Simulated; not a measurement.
A structure relaxed at PBE0-D4/def2-TZVP, charge 0, multiplicity 1:

Cartesian coordinates in Å:
```
B 1.181 1.377 -0.642
C 0.560 0.441 0.415
C 0.285 0.971 1.619
C 0.266 -0.997 0.105
Si -1.354 -1.142 -0.847
H 1.363 2.527 -0.369
H 1.499 0.971 -1.723
H -0.130 0.384 2.437
H 0.476 2.019 1.819
H 1.055 -1.430 -0.518
H 0.187 -1.605 1.011
H -2.481 -0.714 0.024
H -1.588 -2.544 -1.290
H -1.318 -0.257 -2.042
```

(1) Give its formula and SMILES.

(2) Point group (tolerance 0.08 Å, 0.16 Å for H)?

(3) Summarise the bond lengths by kind.

Answers

(1) C3H9BSi, `BC(=C)C[SiH3]`.

(2) C1.

(3) 1 × B–C 1.541 Å; 2 × B–H 1.197 to 1.198 Å; 2 × C–C 1.344 to 1.500 Å; 4 × C–H 1.084 to 1.095 Å; 1 × C–Si 1.884 Å; 3 × H–Si 1.487 to 1.488 Å.

Results of the Gaussian-basis code of the program.

Wall-clock times of runs on this molecule (14 atoms): PBE0-D4/def2-TZVP relaxation, 25 s; PBE0-D4/def2-TZVP vibrational analysis, 3.2 min. They ran on 4 threads of Intel Xeon 6975P-C. The hosts were shared with other jobs. The program was a development build.
